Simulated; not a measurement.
Results of a calculation; reference values are marked as such.
Am+, configuration [Rn] 5f7 7s1.

Code: a radial shooting solver on a logarithmic mesh with Libxc functionals. Model: Dirac Kohn-Sham, PBE, spin-unpolarised, spherical densities, point nucleus; open shells are shared between the two j in proportion to 2j + 1.

Energy parts (hartree):
total: -30520.6822
kinetic: 38179.6230
electron-nucleus: -79501.6305
Hartree: 11309.7488
exchange-correlation: -508.4235

Orbitals (lengths in bohr, moments of r in powers of bohr; <r^-3> diverges for s and p1/2):
orbital,occ.,eigenvalue (hartree),<r^-3>,<r^4>
1s1/2,2,-4606.267,-,1.641e-07
2s1/2,2,-870.9592,-,0.00002192
2p1/2,2,-840.3654,-,0.00001244
2p3/2,4,-675.0282,39730,0.00002484
3s1/2,2,-222.2335,-,0.0007790
3p1/2,2,-208.3910,-,0.0006577
3p3/2,4,-169.9674,9994,0.001088
3d3/2,4,-148.4596,1784,0.0006825
3d5/2,6,-140.8158,1347,0.0007865
4s1/2,2,-57.81343,-,0.01555
4p1/2,2,-51.52924,-,0.01573
4p3/2,4,-41.34950,2684,0.02473
4d3/2,4,-31.47093,452.9,0.02545
4d5/2,6,-29.62090,332.3,0.02878
4f5/2,6,-16.61898,83.70,0.02900
4f7/2,8,-16.12360,78.00,0.03076
5s1/2,2,-13.14325,-,0.2697
5p1/2,2,-10.64874,-,0.3199
5p3/2,4,-8.14728,656.4,0.5087
5d3/2,4,-4.51717,92.83,0.8357
5d5/2,6,-4.14525,66.98,0.9605
6s1/2,2,-2.09024,-,6.721
6p1/2,2,-1.37027,-,11.19
6p3/2,4,-0.98063,95.81,21.22
5f5/2,3,-0.34344,7.670,12.16
7s1/2,1,-0.33240,-,361.3
5f7/2,4,-0.30081,6.851,15.33

The highest occupied level is 5f7/2 at -8.185 eV. Summed over all electrons, <r^2> = 73.04 bohr^2, which gives a Langevin (diamagnetic) susceptibility term of -57.8 x 10^-6 cm^3/mol.

The run behind this took 0.34 s of wall time on one thread (processor not recorded).
